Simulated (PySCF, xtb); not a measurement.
Al2(mu-NH2)2(H)4 (Al2H8N2), SMILES [NH2][AlH2].[AlH2][NH2] (of the two monomers; the molecule is their bridged dimer), neutral, multiplicity 1.

GFN2-xTB run with xtb at its own geometry gives an orbital gap of 5.75 eV and a dipole moment of 0.86 D.

Coordinates come from a B3LYP-D3(BJ)/def2-SVP optimisation. The isomer is the one that the SMILES or the coordinates give; other isomers of the formula were not compared.

What does M06-2X/def2-TZVP run with PySCF give? (The exact figures need the calculation; the answer reports its results.)

gap 9.46 eV (levels -9.15 and 0.31 eV), dipole 0.00 D.
